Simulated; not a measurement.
Start from `C=N[SiH2][AlH][SiH3]` and change one atom or group to get `C=N[SiH2]Cl`.

PBE0-D4/def2-TZVP geometries, multiplicity 1. Each molecule was computed in one conformer, which needn't be the lowest.

```json
{"property": "HOMO–LUMO gap (PBE0/def2-TZVPP) / eV", "`C=N[SiH2][AlH][SiH3]`": "4.76"}
{"property": "LUMO energy (PBE/def2-TZVPP) / eV", "`C=N[SiH2][AlH][SiH3]`": "-3.11"}
{"property": "HOMO energy (PBE0/def2-TZVPP) / eV", "`C=N[SiH2][AlH][SiH3]`": "-7.10"}
{"property": "HOMO energy (ωB97M-V/def2-TZVPP) / eV", "`C=N[SiH2][AlH][SiH3]`": "-9.00"}
{"property": "HOMO–LUMO gap (PBE/def2-TZVPP) / eV", "`C=N[SiH2][AlH][SiH3]`": "2.65"}
{"property": "HOMO–LUMO gap (ωB97M-V/def2-TZVPP) / eV", "`C=N[SiH2][AlH][SiH3]`": "8.32"}
```

Q: What does the change do to each property? (Best estimate.)

A: The calculation gave: 
```json
{"property": "HOMO–LUMO gap (PBE0/def2-TZVPP) / eV", "`C=N[SiH2]Cl`": "6.31", "shift": "1.55"}
{"property": "LUMO energy (PBE/def2-TZVPP) / eV", "`C=N[SiH2]Cl`": "-2.40", "shift": "0.71"}
{"property": "HOMO energy (PBE0/def2-TZVPP) / eV", "`C=N[SiH2]Cl`": "-7.59", "shift": "-0.49"}
{"property": "HOMO energy (ωB97M-V/def2-TZVPP) / eV", "`C=N[SiH2]Cl`": "-9.90", "shift": "-0.90"}
{"property": "HOMO–LUMO gap (PBE/def2-TZVPP) / eV", "`C=N[SiH2]Cl`": "3.80", "shift": "1.15"}
{"property": "HOMO–LUMO gap (ωB97M-V/def2-TZVPP) / eV", "`C=N[SiH2]Cl`": "10.88", "shift": "2.56"}
```

With PBE0 the HOMO falls by 0.49 eV and the LUMO rises by 1.07 eV, so the gap widens by about 1.56 eV. PBE moves the HOMO by -0.44 eV and ωB97M-V by -0.90 eV.

Positive LUMOs are unbound, so they and the gaps depend on the basis.

Wall times of runs on species here (8 to 13 atoms): PBE0-D4/def2-TZVPP single point (2 runs), 3.5 to 5 s each on 2 to 4 threads; B97M-V/def2-TZVPP single point, 12 s on 2 threads; wB97M-V/def2-TZVPP single point (2 runs), 14 to 18 s each on 2 to 4 threads; PBE0-D4/def2-TZVP vibrational analysis, 2 min on 2 threads; PBE0-D4/def2-TZVP relaxation (2 runs), 37 s to 4 min each on 2 to 4 threads. The processor was Arm Neoverse V1. The hosts were shared, and the program was a development build.
